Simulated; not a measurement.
Values are calculated unless marked as measured or tabulated.
Hs24+, 84 electrons, occupied as [Xe] 4f14 5d10 5f(5/2: 5, 7/2: 0) 6s1 (not the ground configuration). Code: a radial shooting solver on a logarithmic mesh with Libxc functionals. Model: Dirac Kohn-Sham, relativistic LDA (MacDonald-Vosko exchange, VWN5 correlation), spin-unpolarised, spherical densities, finite nucleus; Fermi nuclear charge, rms radius 5.97 fm (estimated from 0.836 A^(1/3) + 0.57 fm).

Radial electron density D(r) = 4 pi r^2 rho(r):

r (bohr),D(r) (e/bohr)
0.0004661,24.01
0.000534,28.31
0.0006118,33.24
0.0007065,39.25
0.0008095,45.72
0.0009274,53.03
0.001063,61.23
0.001217,70.34
0.001395,80.37
0.001611,91.94
0.001845,103.6
0.002114,115.9
0.002422,128.6
0.002775,141.2
0.003179,153.4
0.003672,165.2
0.004207,174.7
0.004819,181.9
0.005521,186.4
0.006326,187.7
0.007247,185.7
0.00837,180.6
0.009589,173.7
0.01099,166.5
0.01259,160.9
0.01442,158.8
0.01665,162.3
0.01908,171.4
0.02186,185.0
0.02504,199.9
0.02869,211.9
0.03287,216.7
0.03796,211.7
0.04349,199.4
0.04983,186.0
0.05709,179.3
0.06541,184.3
0.07494,199.3
0.08654,215.1
0.09915,216.9
0.1136,200.4
0.1301,173.0
0.1491,151.3
0.1722,148.1
0.1973,159.8
0.226,167.5
0.259,155.7
0.2967,124.9
0.3399,91.03
0.3925,68.70
0.4497,62.54
0.5152,61.14
0.5903,55.01
0.6763,42.34
0.7748,27.39
0.8948,14.24
1.025,6.347
1.175,2.299
1.346,0.6513
1.542,0.1370
1.766,0.02018
2.04,0.001676

D(r) has 4 maxima, at r = 0.00623, 0.0329, 0.0938, 0.226 bohr, and minima at 0.0143, 0.0580, 0.163 bohr, inside which lie 2.20, 10.67, 30.19 electrons.

The calculation behind this needed 0.17 s on one thread (processor not recorded).
